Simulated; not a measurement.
The numbers below are computed, except where a source is named.
Correlation energies from several functionals, in hartree. Species: Cu+ [Ar] 3d10; P4+ [Ne] 3s1; Rn [Rn]; Bi4+ [Xe] 4f14 5d10 6s1; Mg [Ne] 3s2. Level of theory: non-relativistic Kohn-Sham, PBE, spin-polarised, spherical densities, point nucleus (a radial shooting solver on a logarithmic mesh with Libxc functionals). Every spin shell is full or empty, so the densities are truly spherical. Functionals are evaluated on that one density, not self-consistently.

| functional | Cu+ | P4+ | Rn | Bi4+ | Mg |
|---|---|---|---|---|---|
| PW92 | -2.5138 | -0.93642 | -8.9914 | -8.4690 | -0.88764 |
| PZ | -2.5092 | -0.93355 | -9.0018 | -8.4762 | -0.88505 |
| Wigner | -1.4921 | -0.55047 | -4.6459 | -4.2921 | -0.60477 |
| PBEsol | -1.5187 | -0.48277 | -5.9524 | -5.5682 | -0.48341 |
| P86 | -1.5020 | -0.46394 | -5.9824 | -5.5890 | -0.46327 |
| OP (B88) | -1.3063 | -0.45209 | -4.5787 | -4.3045 | -0.44382 |
| revTPSS | -1.3502 | -0.41771 | -5.3668 | -5.0148 | -0.42696 |
| B95 | -1.5851 | -0.49680 | -6.6063 | -6.2135 | -0.46904 |

Timing: 5 timed runs behind this took 0.12 to 0.3 s of wall time each (median 0.18 s), on one thread (processor not recorded).
